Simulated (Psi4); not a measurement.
C₆H₁₅N, charge -1, doublet, at the geometry of the source list (a state made from the parent by changing its charge; the spin is typed, not shown lowest) (a gas-phase anion, which may not be bound at this level). Base run: MP2/STO-3G (Psi4).

Here is a job for Psi4.
```
memory 2 GB

molecule {
-1 2
C    -1.63280000    2.00740000   -0.07850000
C    -0.53900000    1.21580000   -0.78680000
N     0.27560000    0.42480000    0.12060000
C    -0.46420000   -0.53370000    0.92190000
C    -1.15730000   -1.67550000    0.16420000
C     1.43080000   -0.12360000   -0.57030000
C     2.44520000   -0.76550000    0.36970000
H    -1.21380000    2.53510000    0.77460000
H    -2.05410000    2.73550000   -0.76830000
H    -2.43850000    1.36360000    0.26460000
H    -0.98980000    0.60180000   -1.58830000
H     0.13710000    1.92760000   -1.27090000
H     0.23150000   -0.95860000    1.64710000
H    -1.21220000    0.02310000    1.48840000
H    -0.43330000   -2.27640000   -0.38070000
H    -1.88830000   -1.28700000   -0.54060000
H    -1.67270000   -2.31900000    0.87260000
H     1.14470000   -0.84960000   -1.35370000
H     1.91850000    0.71640000   -1.07510000
H     2.08750000   -1.71390000    0.76200000
H     3.36980000   -0.95250000   -0.17220000
H     2.65550000   -0.09580000    1.19980000
}

set {
  basis sto-3g
  reference uhf
}

energy('mp2')
print_variables()
```

### Question
The base was run again with changes. Order these runs by total energy, lowest first: method = mp2.5 | method = lccd | method = scs-mp2 | method = mp3 | method = ccsd.

### Answer
method = lccd (ΔE vs base (kcal/mol) -74.0), method = ccsd (ΔE vs base (kcal/mol) -71.1), method = mp3 (ΔE vs base (kcal/mol) -49.07), method = mp2.5 (ΔE vs base (kcal/mol) -24.54), method = scs-mp2 (ΔE vs base (kcal/mol) -19.86)

Open shells are given as the SCF converged; they aren't shown to be the lowest states, and a large step between rows can be another state.

A gas-phase anion may not be bound at this level; its values then depend on the basis.
